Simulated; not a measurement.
Results of a calculation; reference values are marked as such.
Species: Br3+. Configuration: [Ar] 3d10 4p2 4d2 (not the ground configuration).

Code: a radial shooting solver on a logarithmic mesh with Libxc functionals. Model: Dirac Kohn-Sham, HCTH/407, spin-unpolarised, spherical densities, finite nucleus; open shells fill j = l - 1/2 first; Fermi nuclear charge, rms radius 4.1629 fm.

Energy parts (hartree):
part                       energy
total                 -2603.24192
kinetic                2669.07440
electron-nucleus      -6233.64352
Hartree                1053.87912
exchange-correlation    -92.55192

Orbitals (lengths in bohr, moments of r in powers of bohr; r(max) is where P^2 peaks):
| orbital | occ. | eigenvalue (hartree) | <r^4> | r(max) | small-component weight |
|---|---|---|---|---|---|
| 1s1/2 | 2 | -490.8870 | 0.00001564 | 0.02793 | 1.61e-02 |
| 2s1/2 | 2 | -65.53575 | 0.003098 | 0.1593 | 3.18e-03 |
| 2p1/2 | 2 | -59.25448 | 0.002128 | 0.1252 | 3.18e-03 |
| 2p3/2 | 4 | -57.50720 | 0.002301 | 0.1284 | 3.10e-03 |
| 3s1/2 | 2 | -10.56103 | 0.1913 | 0.4840 | 7.69e-04 |
| 3p1/2 | 2 | -8.36322 | 0.2179 | 0.4749 | 7.19e-04 |
| 3p3/2 | 4 | -8.11032 | 0.2339 | 0.4836 | 7.00e-04 |
| 3d3/2 | 4 | -4.28154 | 0.3565 | 0.4278 | 5.84e-04 |
| 3d5/2 | 6 | -4.24071 | 0.3655 | 0.4305 | 5.79e-04 |
| 4s1/2 | 0 | -2.19334 | 9.939 | 1.349 | 1.45e-04 |
| 4p1/2 | 2 | -1.66610 | 16.04 | 1.489 | 1.17e-04 |
| 4p3/2 | 0 | -1.63654 | 16.95 | 1.512 | 1.15e-04 |
| 4d3/2 | 2 | -0.89777 | 60.49 | 1.979 | 6.79e-05 |
| 4d5/2 | 0 | -0.89470 | 61.29 | 1.986 | 6.76e-05 |
| 5p1/2 | 0 | -0.63907 | 365.7 | 3.704 | 3.54e-05 |
| 5p3/2 | 0 | -0.63188 | 379.2 | 3.744 | 3.49e-05 |

The highest occupied level is 4d3/2 at -24.430 eV. The configuration is held as typed, so some empty levels lie below it. The electron density at the nucleus is 4.419e+04 e/bohr^3.

Cost: the run behind this took 0.19 s on one thread of Arm Neoverse N1. The host was shared, so the time is rough.
